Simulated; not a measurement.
Ionisation ladder of fluorine, from F I to F IX. Each ion is in the ground configuration listed by NIST, and IE = E(next ion) - E(this ion), with E = 0 for the bare nucleus. Method: Dirac Kohn-Sham, relativistic LDA (MacDonald-Vosko exchange, VWN5 correlation), spin-unpolarised, spherical densities, finite nucleus; open shells fill j = l - 1/2 first; Fermi nuclear charge, rms radius 2.8976 fm; computed with a radial shooting solver on a logarithmic mesh with Libxc functionals.

species  configuration  E (hartree)  IE, Delta-SCF (eV)  -e(HOMO) (eV)   HOMO  <r> HOMO (bohr)  IE, NIST (eV)       kind  error (eV)
F I       [He] 2s2 2p5    -99.16300              19.535         11.275  2p3/2             1.11         17.423       exp.      +2.112
F II      [He] 2s2 2p4    -98.44510              38.487         28.431  2p3/2            0.983         34.971       exp.      +3.516
F III     [He] 2s2 2p3    -97.03073              60.698         49.082  2p3/2            0.896         62.708  semi-emp.      -2.010
F IV      [He] 2s2 2p2    -94.80010              85.940         72.901  2p1/2            0.827          87.18  semi-emp.      -1.235
F V       [He] 2s2 2p1    -91.64188              113.69         99.414  2p1/2            0.771         114.25  semi-emp.        -0.6
F VI          [He] 2s2    -87.46373              156.96         143.53  2s1/2            0.807         157.16       exp.        -0.2
F VII         [He] 2s1    -81.69571              182.93         170.37  2s1/2            0.779         185.19       exp.        -2.3
F VIII            [He]    -74.97313              958.83         894.64  1s1/2            0.175         953.90     theory        +4.9
F IX               1s1    -39.73679              1081.3         1022.9  1s1/2            0.169         1103.1     theory       -21.8

Reference values: NIST Atomic Spectra Database (exp. = measured, semi-emp. = semi-empirical, theory = theoretical value adopted there). Errors are taken from the NIST values before rounding. The ionisation energy per charge of the ion left behind rises most, in proportion, at F VIII ([He]), from 26.133 to 119.85 eV. Against the entries that are not theoretical the mean signed error is +2.2 % and the largest +12.1 %. Spin polarisation and multiplet splitting are left out, so open shells lie too high by an amount that depends on their filling.

Beside tabulated values, note that spin-unpolarised runs miss the spin-polarisation part of the exchange energy of open shells.

Cost: 9 timed runs behind this needed 0.02 to 3.7 s of wall time each (median 0.04 s), on one thread (processor not recorded).
